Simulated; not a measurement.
Results of a calculation; reference values are marked as such.
Question: Po3+, configuration [Hg] 6p1. Code: a radial shooting solver on a logarithmic mesh with Libxc functionals. Model: Dirac Kohn-Sham, AM05, spin-unpolarised, spherical densities, point nucleus; open shells are shared between the two j in proportion to 2j + 1. Some entries of the table are withheld. Estimate them.

| orbital | occ. | eigenvalue (eV) | <r> (bohr) |
|---|---|---|---|
| 1s1/2 | 2 | -93076.62 | (1) |
| 2s1/2 | 2 | -16808.47 | 0.06468 |
| 2p1/2 | 2 | -16158.03 | 0.05293 |
| 2p3/2 | 4 | -13703.94 | 0.06210 |
| 3s1/2 | 2 | -4100.608 | (2) |
| 3p1/2 | 2 | -3806.619 | 0.1588 |
| 3p3/2 | 4 | -3255.311 | 0.1755 |
| 3d3/2 | 4 | -2775.385 | 0.1521 |
| 3d5/2 | 6 | -2658.910 | 0.1572 |
| 4s1/2 | 2 | -975.2991 | 0.3701 |
| 4p1/2 | 2 | -847.0485 | 0.3705 |
| 4p3/2 | 4 | -710.0436 | 0.4055 |
| 4d3/2 | 4 | -501.8864 | 0.4081 |
| 4d5/2 | 6 | -476.3208 | 0.4191 |
| 4f5/2 | 6 | -205.2918 | 0.4261 |
| 5s1/2 | 2 | -200.5505 | 0.8094 |
| 4f7/2 | 8 | -199.3086 | 0.4321 |
| 5p1/2 | 2 | -155.3001 | 0.8584 |
| 5p3/2 | 4 | -127.9451 | 0.9460 |
| 5d3/2 | 4 | -64.1301 | 1.142 |
| 5d5/2 | 6 | -60.6181 | 1.180 |
| 6s1/2 | 2 | -43.6729 | 1.924 |
| 6p1/2 | 0.333333 | -32.7212 | 2.198 |
| 6p3/2 | 0.666667 | -29.0016 | 2.416 |

Answer: 
(1) 1s1/2 <r> (bohr): 0.01554
(2) 3s1/2 <r> (bohr): 0.1682

The calculation behind this took 0.21 s of wall time on one thread (processor not recorded).
